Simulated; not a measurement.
`[SiH3][SiH2]Br`. Total charge 0; spin multiplicity 1.

```xyz
8

Si   -0.686    0.890   -0.458
Si    0.789   -0.732    0.350
Br   -0.400   -2.284    1.425
H     0.074    1.944   -1.184
H    -1.413    1.506    0.682
H    -1.657    0.256   -1.386
H     1.528   -1.412   -0.743
H     1.766   -0.168    1.315
```

List the harmonic frequencies (cm⁻¹, unscaled) at PBE0-D4/def2-TZVP. (Best estimate.)

The program gave: 98, 104, 349, 379, 460, 511, 573, 687, 779, 870, 930, 933, 941, 2215, 2226, 2233, 2233, 2243.

Is this a minimum?

Yes, all 18 modes are real.

Give the ideal-gas thermochemistry at 298.15 K and 1 bar (rigid rotor, harmonic oscillator; point group Cs, symmetry number 1).

Zero-point energy 112.2 kJ/mol; H(298) − E = 130.6 kJ/mol; entropy 335.0 J/(mol·K), of which translation 170.6, rotation 114.0, vibration 50.4; G(298) − E = 30.7 kJ/mol. Modes under 100 cm⁻¹ are hindered rotations or soft bends, so the harmonic entropy is rough.

Rotational constants (cm⁻¹)?

0.311, 0.05026, 0.04462.

Wall-clock times of runs on this molecule (8 atoms): PBE0-D4/def2-TZVP relaxation, 21 s; PBE0-D4/def2-TZVP vibrational analysis, 2.9 min. They ran on 2 threads (processor not recorded). The program was a development build.
